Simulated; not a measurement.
Reaction (substitution at a C–Ge bond): `N[CH2][GeH]([OH])[F]` + `N=CS` → `NC/N=C/S` + `[OH][GeH2][F]`

Calculated with an electronic-structure code (gas phase, PBE0-D4/def2-TZVP geometries, no zero-point term in ΔE). CCSD(T)/CBS adds triple-zeta CCSD(T) − MP2 to the extrapolated MP2 energy (def2 sets, frozen cores). This one scheme is used for every species. For Ge outer-core shells are correlated without core-valence functions, which leaves a few kJ/mol of doubt a bond. Scalar relativity is left out up to krypton. One conformer a species, not always the lowest.

| level | ΔE (kcal/mol) |
| --- | --- |
| HF/CBS(def2) | 4.1 |
| MP2/CBS(def2) | 6.8 |

(1) What does CCSD(T)/CBS give? (Estimate.)

Largest T1 diagnostic among the species: 0.014.

## Answers

(1) The calculation gave: +6.8 kcal/mol. The listed levels differ from it by -2.7, 0.0 kcal/mol.

In def2-TZVPP, CCSD(T) changes the Hartree–Fock value by +1.8 kcal/mol (the triples alone add −0.2 kcal/mol) and MP2 changes it by +1.8 kcal/mol.

CCSD(T)/CBS has its own doubt, a few kJ/mol and more with outer-core shells, so smaller differences from it don't rank the levels.

Wall-clock times of runs on species here (6 to 11 atoms): PBE0-D4/def2-TZVPP single point (4 runs), 1.2 to 3.4 s each; PBE0-D4/def2-TZVP vibrational analysis (2 runs), 44 s to 2.1 min each. They ran on 2 to 4 threads of various AMD EPYC and Arm Neoverse processors (where recorded). Some hosts were shared, and the program was a development build.
